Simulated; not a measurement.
**One elementary step**

Start structure (C2H10SeSi, singlet), relaxed at PBE0-D4/def2-TZVP:

```json
{"atom": "Si1", "x (Å)": "0.7452", "y (Å)": "-0.2956", "z (Å)": "-0.8214"}
{"atom": "H2", "x (Å)": "1.7165", "y (Å)": "0.3362", "z (Å)": "0.1229"}
{"atom": "C3", "x (Å)": "-0.1899", "y (Å)": "-1.6515", "z (Å)": "0.0644"}
{"atom": "C4", "x (Å)": "-0.4116", "y (Å)": "1.0123", "z (Å)": "-1.4909"}
{"atom": "H5", "x (Å)": "1.5483", "y (Å)": "-0.8783", "z (Å)": "-1.9347"}
{"atom": "H6", "x (Å)": "0.6856", "y (Å)": "1.3462", "z (Å)": "1.9817"}
{"atom": "Se7", "x (Å)": "-0.5560", "y (Å)": "1.6451", "z (Å)": "2.7058"}
{"atom": "H8", "x (Å)": "-0.7789", "y (Å)": "-1.2327", "z (Å)": "0.8842"}
{"atom": "H9", "x (Å)": "0.4912", "y (Å)": "-2.3993", "z (Å)": "0.4767"}
{"atom": "H10", "x (Å)": "-0.8748", "y (Å)": "-2.1593", "z (Å)": "-0.6194"}
{"atom": "H11", "x (Å)": "0.1406", "y (Å)": "1.8159", "z (Å)": "-1.9833"}
{"atom": "H12", "x (Å)": "-1.1010", "y (Å)": "0.5807", "z (Å)": "-2.2209"}
{"atom": "H13", "x (Å)": "-1.0054", "y (Å)": "1.4479", "z (Å)": "-0.6834"}
{"atom": "H14", "x (Å)": "-0.4098", "y (Å)": "0.4323", "z (Å)": "3.5182"}
```

The step: C₂H₈Si (C[SiH2]C) + H₂Se → C₂H₈SeSi ([CH3][SiH]([CH3])[SeH]) + H₂; bonds formed: Si1–Se7, H2–H6; bonds broken: Si1–H2, H6–Se7. Computed with an electronic-structure code (basis: def2-TZVPP and def2-QZVPP); correlated methods freeze the cores. Filled d shells of the heavier atoms are correlated. The def2 sets are not built for correlating such inner shells, so the correlated values are less sure here. Extrapolation: Hartree–Fock as exp(−7.88 √X), correlation as X^−2.97. Energies below are by CCSD(T) at an estimated basis limit (MP2 extrapolated from triple and quadruple zeta, plus CCSD(T) − MP2 in triple zeta).

Question: What are the electronic barrier and the energy of the step, from the start structure to the end structure? (An estimate is asked for; the value comes from the calculation.)

Answer: Computed: Barrier 1.938 eV; step energy -0.484 eV (downhill); reverse barrier, their difference, 2.422 eV. Barrier and step energy count from the start structure, the reverse barrier from the end structure.

The saddle point: One imaginary mode of 861i cm⁻¹.
| pair | start (Å) | saddle (Å) | end (Å) |
| --- | --- | --- | --- |
| Si1–Se7 | 4.23 | 2.75 | 2.29 |
| H2–H6 | 2.35 | 0.89 | 0.75 |
| Si1–H2 | 1.49 | 1.75 | 3.93 |
| H6–Se7 | 1.47 | 1.98 | 3.27 |

Zero-point energy (harmonic, PBE0-D4): ZPE is 2.847 eV at the start and 2.832 eV at the saddle, so the barrier goes from 1.938 to 1.924 eV.

T1 diagnostic: at most 0.011.

Labels in which every atom is bracketed show which atoms are joined, not bond orders.

For scale, one of the runs: CCSD(T)/def2-TZVPP, 292 basis functions, launched by `dft run in.yaml --threads 8 --pin off --events-out ev --progress --plain --max-ram 19148MiB`. Hardware: 8 CPU threads of an Intel Xeon 6975P-C, shared host. Wall time 46 s; peak host memory 10 GiB.
